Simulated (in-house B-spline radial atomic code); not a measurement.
Configurations of U5+, with energies counted from [Rn] (5f5/2)1. Level of theory: Dirac-Hartree-Fock, average of each configuration as written, Fermi nucleus of rms radius 5.8571 fm; calculated with an all-electron radial atomic-structure program (B-spline basis). Energies include first-order Breit, QED and recoil terms.

Occupations are held fixed; configurations that lie above the ionisation limit could autoionise.

```
                                         configuration  E - E(ref) (eV)  highest orbital  its <r> (bohr)
                                         [Rn] (5f7/2)1          0.89351            5f7/2            1.26
         [Xe] 4f14 5d10 (5f5/2)2 6s2 (6p1/2)2 (6p3/2)3           15.082            5f5/2           1.265
                                        [Rn] (10g7/2)1           56.196           10g7/2            22.5
[Xe] 4f14 5d10 (5f5/2)1 6s2 (6p1/2)1 (6p3/2)4 (6g7/2)1           71.398            6g7/2           6.918
 [Xe] 4f14 (5d3/2)4 (5d5/2)5 (5f7/2)1 (5g7/2)1 6s2 6p6            142.9            5g7/2           4.317
```

(1) Order these further configurations by energy, lowest first.
A. [Rn] (7g9/2)1
B. [Xe] (4f5/2)6 (4f7/2)7 5d10 (5f5/2)1 6s2 6p6 (6d5/2)1
C. [Xe] 4f14 5d10 (5f7/2)1 6s2 (6p1/2)2 (6p3/2)3 (8g9/2)1
D. [Xe] 4f14 (5d3/2)3 (5d5/2)6 (5f5/2)1 6s2 6p6 (10d5/2)1
E. [Rn] (7d5/2)1

(2) How far above the reference does [Xe] 4f14 (5d3/2)3 (5d5/2)6 (5f7/2)1 6s2 6p6 7s1 lie?

Results:

(1) E (34.73 eV), A (50.906 eV), C (67.206 eV), D (161.47 eV), B (396.78 eV).

(2) 125.78 eV; its least bound orbital is 7s1/2 with <r> = 2.857 bohr.

Cost: 12 timed runs behind this took 0.95 to 2.3 s of wall time each (median 1.1 s), on one thread (processor not recorded).
